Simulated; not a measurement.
Computed with an electronic-structure code on PBE0-D4/def2-TZVP structures; ΔE is electronic, products minus reactants. CCSD(T)/CBS is the MP2 limit (def2-TZVPP, def2-QZVPP) plus CCSD(T) − MP2 in def2-TZVPP, frozen cores. This one scheme is used for every species. Functionals use def2-TZVPP. Scalar relativity is left out up to krypton. Close contacts that the SMILES don't draw, and that count in the energies: H···Si 1.63 Å in `[SiH3][SiH]1N[SiH2]1`.

`[SiH3][SiH]1N[SiH2]1` + `[ZnH2]` → `[ZnH][SiH]1N[SiH2]1` + SiH₄  (formal exchange of groups at the Si–Si bond)

| level | ΔE (kcal/mol) |
| --- | --- |
| B97M-V | -18.1 |
| CAM-B3LYP-D4 | -22.2 |
| PBE | -20.4 |
| HF/def2-QZVPP | -26.9 |

Problem. What does CCSD(T)/CBS give? (Best estimate.)

Solution. The program gave: -22.2 kcal/mol. The listed levels differ from it by 4.1, 0.0, 1.8, -4.7 kcal/mol.

Largest T1 diagnostic among the species: 0.017.

At CCSD(T), def2-SVP lies −2.8 kcal/mol from the extrapolated value and def2-TZVPP +1.0 kcal/mol. In def2-TZVPP, CCSD(T) changes the Hartree–Fock value by +5.5 kcal/mol (the triples alone add +0.7 kcal/mol) and MP2 changes it by +3.1 kcal/mol.

CCSD(T)/CBS has its own doubt, a few kJ/mol, so smaller differences from it don't rank the levels.

Wall times of runs on species here (3 to 11 atoms): CCSD(T)/def2-SVP single point (2 runs), 0.15 to 2 s each; PBE0-D4/def2-TZVP vibrational analysis (4 runs), 9 s to 2.2 min each. They ran on 2 to 4 threads of Arm Neoverse V1 or Arm Neoverse V2 (where recorded). Some hosts were shared with other jobs. The program was a development build.
